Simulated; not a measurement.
Reactions of `[CH3][Al]([NH2])[AlH2]`.

Isolated molecules relaxed with PBE0-D4/def2-TZVP; ΔE leaves out vibrations. CBS: MP2 limit from def2 TZ/QZ plus the TZ coupled-cluster correction, frozen cores. This one scheme is used for every species, atoms too. Functionals use def2-TZVPP. Open shells (•) are unrestricted, without spin–orbit coupling. Spin–orbit coupling would lower the free atoms: a little for Al, C. def2 core potentials past Kr. For Sb outer-core shells are correlated without core-valence functions, so the limit isn't a true one: a few kJ/mol of doubt a bond, and 10 to 20 or more in all where bonds break to atoms. Scalar relativity is left out up to krypton. Each species was taken in one conformer, which may not be the lowest.

| reaction | MP2/CBS(def2) (kcal/mol) | r2SCAN-D4 (kcal/mol) | B2PLYP (kcal/mol) |
| --- | --- | --- | --- |
| `[CH3][Al]([NH2])[AlH2]` + HCl → `[CH3][Al]([NH2])[Cl]` + `[AlH3]` | -43.9 | -41.5 | -42.0 |
| `[CH3][Al]([NH2])[AlH2]` + `N=C(F)S[SiH2]N` → `[CH3][Al]([NH2])[C](=N)F` + `N[SiH2][S][AlH2]` | -46.8 | -43.1 | -44.1 |
| `[CH3][Al]([NH2])[AlH2]` + SiH₄ → `[CH3][Al]([AlH2])[SiH3]` + NH₃ | 24.2 | 21.1 | 23.6 |
| `[CH3][Al]([NH2])[AlH2]` + `[CH3][Zn][CH2]S` → `[CH3][Zn][CH2][AlH2]` + `[CH3][Al]([NH2])[SH]` | -51.3 | -49.1 | -48.3 |
| `[CH3][Al]([NH2])[AlH2]` + `OC#C[SiH3]` → `COC#C[SiH3]` + `[NH2][AlH][AlH2]` | 21.1 | 19.8 | 18.5 |
| `[CH3][Al]([NH2])[AlH2]` + `NCN[SiH2]N` → `N[SiH2]N[CH2][AlH2]` + `[CH3][Al]([NH2])[NH2]` | -33.2 | -29.7 | -30.1 |
| `[CH3][Al]([NH2])[AlH2]` → 2 Al• + C• + 7 H• + N• | 830.9 | 826.8 | 817.3 |
| `[CH3][Al]([NH2])[AlH2]` + H₂O → `[CH3][Al]([NH2])[OH]` + `[AlH3]` | -34.3 | -32.6 | -34.1 |
| `[CH3][Al]([NH2])[AlH2]` + `[OH][SbH][SiH3]` → `[CH3][Al]([AlH2])[SiH3]` + `[NH2][SbH][OH]` | 29.5 | 27.3 | 28.2 |
| `[CH3][Al]([NH2])[AlH2]` + H₂ → `[NH2][AlH][AlH2]` + CH₄ | -4.5 | -5.4 | -7.2 |

Question: Give the CCSD(T)/CBS values in the same order. (Estimate.)

Answer: Computed: -40.6, -44.5, 22.1, -47.8, 19.8, -29.6, 829.3, -31.5, 27.8, -5.8 kcal/mol.

Largest T1 diagnostic: 0.018, for Al•.

Wall times of runs on species here (2 to 14 atoms): PBE0-D4/def2-TZVPP single point (25 runs), 0.05 to 6 s each on 2 to 4 threads; r2SCAN-D4/def2-TZVPP single point (25 runs), 0.2 to 8.6 s each on 2 to 4 threads; CCSD(T)/def2-TZVPP single point (23 runs), 0.1 s to 7.2 min each on 2 to 4 threads, plus one NVIDIA H100 GPU for one of the runs; PBE0-D4/def2-TZVP vibrational analysis (21 runs), 0.15 s to 6.3 min each on 2 to 4 threads, plus one NVIDIA H100 GPU for one of the runs. They ran on various AMD EPYC, Arm Neoverse and Intel Xeon processors (where recorded). Some hosts and some GPUs were shared, and the program was a development build.
